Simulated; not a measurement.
The numbers below are computed, except where a source is named.
Cs2+, 53 electrons, occupied as [Kr] 4d10 5s2 5p5. Code: a radial shooting solver on a logarithmic mesh with Libxc functionals. Model: scalar-relativistic Kohn-Sham, PBE, spin-unpolarised, spherical densities, point nucleus.

Normalised radial functions P(r) = r R(r), r in bohr:

```
   r/bohr * 4s, o 4d (the largest magnitude, 1.41, reaches the edge; | marks zero, & curves that meet)
 0.004276                             o   *
 0.005658                             o    *
 0.007546                             o     *
 0.009984                             o     *
  0.01321                             o     *
  0.01748                             o     *
  0.02313                             o   *
   0.0306                             |&
  0.04049                          *  | o
    0.054                     *       |  o
  0.07145                   *         |    o
  0.09454                     *       |       o
   0.1251                            *|          o
   0.1655                             |        *   o
    0.219                             |          o    *
   0.2898                             |    o     *
   0.3865                       &     |
   0.5113       *    o                |
   0.6766  *   o                      |
   0.8952        o *                  |
    1.184               o    *        |
    1.567                      o    * |
    2.074                           o *
    2.766                             &
    3.659                             &
    4.842                             &
    6.406                             &
```

4s: eigenvalue -237.28 eV, 3 radial nodes at r = 0.0324, 0.129, 0.353 bohr, <r> = 0.695 bohr, 90 % of the charge inside 0.999 bohr. 4d: eigenvalue -91.175 eV, 1 radial node at r = 0.333 bohr, <r> = 0.835 bohr, 90 % of the charge inside 1.26 bohr.

Cost: the calculation behind this took 0.12 s on one thread (processor not recorded).
